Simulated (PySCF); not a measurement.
Correlation energy of Rf⁸⁶⁺ (rutherfordium, charge +86)

[Ar], closed-shell 1S. Calculation: PySCF 2.14, in an uncontracted even-tempered set (16 s from 34 bohr⁻², ratio 2.5; 10 p from 44 bohr⁻², ratio 2.5; 4 d from 170 bohr⁻², ratio 2.7; 4 f from 260 bohr⁻², ratio 2.7); the non-relativistic Hamiltonian (point nucleus). Frozen: 1s2; 16 electrons correlated; the 17 highest virtual orbitals of each spin left out.

| level | correlation energy (mhartree) |
| --- | --- |
| CCSD | -655.79 |
| (T) | -0.48 |
| CCSD(T) | -656.27 |

Diagnostics: T1 = 8.9e-05, D1 = 0.0002, largest double amplitude 0.010.

Problem. Is a single reference adequate?

Solution. Yes, within this model without spin-orbit coupling: T1 lies below 0.03 and no double amplitude reaches 0.07.

At this charge a non-relativistic calculation is a model, useful for the Z dependence of the correlation energy.
